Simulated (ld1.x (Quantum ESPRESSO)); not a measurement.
# Configuration tests for radium (TM semilocal)

Ra, norm-conserving Troullier–Martins (semilocal form), made with ld1.x (Quantum ESPRESSO) 7.5 (PBEsol, scalar-relativistic). Core [Rn], reference 6d0 7s1.5 7p0 (charge +0.5). Waves: 7s (bound): rc 3.35 bohr; 7p (bound, empty): rc 3.75 bohr; 5f channel at 0.05 Ry: rc 4.45 bohr; 6d (bound, empty): rc 4.20 bohr. Local part: the d channel. Core correction: none.

Energies are relative to the spin-unpolarised reference configuration 6d0 7s1.5 7p0; without spin polarisation the order of configurations can differ from experiment. The frozen-core shift is the all-electron ΔE with the core orbitals held at their reference shape minus the fully relaxed ΔE.

```csv
valence configuration,charge,ΔE all-electron (eV),error AE − PS (meV),frozen-core shift (meV)
6d0 7s2 7p0,0,-2.184,-0.3,+3.0
6d0 7s1 7p0,+1,3.287,+2.1,+7.9
6d0.5 7s1.5 7p0,0,-1.190,+33,+9.1
6d0 7s0 7p1,+1,6.353,+260,+53
6d1 7s1 7p0,0,-0.191,+84,+17
```

**Question.** What are ΔE and the potential's error for 6d1 7s0 7p0?

**Answer.** ΔE = 4.904 eV all-electron; the error (AE − PS) is +104 meV.

**Question.** What are ΔE and the potential's error for 6d0 7s1 7p1?

**Answer.** ΔE = 0.187 eV all-electron; the error (AE − PS) is +9.3 meV.

ld1.x printed “convergence not achieved” for 5 of the counted tests; their residual had stalled under 1e-8, short of the target of 1e-14.

Timing: the run behind this took 5.4 s (wall time) on one thread (processor not recorded).
